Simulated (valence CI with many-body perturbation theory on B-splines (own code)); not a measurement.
# At⁷⁰⁺: key properties

Calculated by valence CI with perturbative core correlation (CI+MBPT): five valence electrons over a frozen Dirac-Fock core [Ne], a basis of 9 s, 9 p, 8 d, 6 f, 3 g, 1 h functions for each j, with the one-electron correlation potential Σ1 (screened to all orders), the two-electron term Σ2, the three-electron term Σ3, Breit, model QED; selected single and double excitations, second order for the rest (own B-spline code, finite nucleus).

No measured spectrum was set against this ion. As an estimate, large intervals hold to a few tenths of a per cent, small ones and those within an open d or f shell to about a per cent. Among the levels kept, up to 610 cm⁻¹ of a level comes from second order outside the variational space, and about a tenth of that is noise between levels of different J, which matters for small intervals.

Levels are named by their leading jj configuration (3d3/2^4 stands for four electrons in 3d with j = 3/2), which in mixed levels can hold well under half, so a name can repeat and another be missing.

Rates and lifetimes use the calculated energies. Strong lines usually hold to 10 to 20 %, long lifetimes can be off by a factor of two.

Task: What is the ground level?

Result: (3s^2 3p1/2^2 3p3/2) J=3/2, composition 49 % 3s²3p³ ²P° + 27 % 3s²3p³ ²D° + 24 % 3s²3p³ ⁴S°, g = 1.328.

Task: Where does the other parity begin?

Result: At (3s^2 3p1/2^2 3d3/2) J=3/2, 274.8 eV.

Task: How well does LS coupling describe the low levels?

Result: Among the lowest 20 levels the leading LS term, summed over configurations, holds 54 % on average. For single configurations the figures are 52 % in LS and 93 % in jj coupling. Terms mix most in the J = 3/2 level at 956.9 eV, where the leading one holds 29 %.

Task: What is the ionisation energy?

Result: 8478.7 eV; NIST lists 8480 ± 60 eV (theoretical).

Task: Name the longest-lived excited levels whose lifetime is computed, and their main decay.

Result: (3s^2 3p1/2 3p3/2 3d5/2) J=9/2 at 1121.1 eV lives 13.2 ns, mostly by E2 to (3s^2 3p1/2^2 3d5/2) J=5/2; (3s^2 3p1/2 3p3/2^2) J=5/2 at 694.0 eV lives 582 ps, mostly by E1 to (3s^2 3p1/2^2 3d3/2) J=3/2; (3s^2 3p1/2 3p3/2^2) J=1/2 at 712.5 eV lives 581 ps, mostly by M1 to (3s^2 3p1/2^2 3p3/2) J=3/2.

Task: What are the static dipole polarisabilities of the lowest levels?

Result: (3s^2 3p1/2^2 3p3/2) J=3/2 0.00132 (tensor 9.1e-05) bohr³, of which the core gives 2.33e-05.

Task: Among levels below 1469.0 eV, which E1 lines absorb most strongly from the ground level?

Result: to (3s^2 3p1/2 3p3/2 3d3/2) J=3/2 at 1.216 nm, f = 0.452; to (3s^2 3p1/2 3p3/2 3d3/2) J=5/2 at 1.237 nm, f = 0.336; to (3s^2 3p1/2 3p3/2 3d3/2) J=1/2 at 1.219 nm, f = 0.154.

Time and hardware: the run behind this needed 3 min of wall time on one thread of Arm Neoverse V2. The host was shared, so the time is rough.
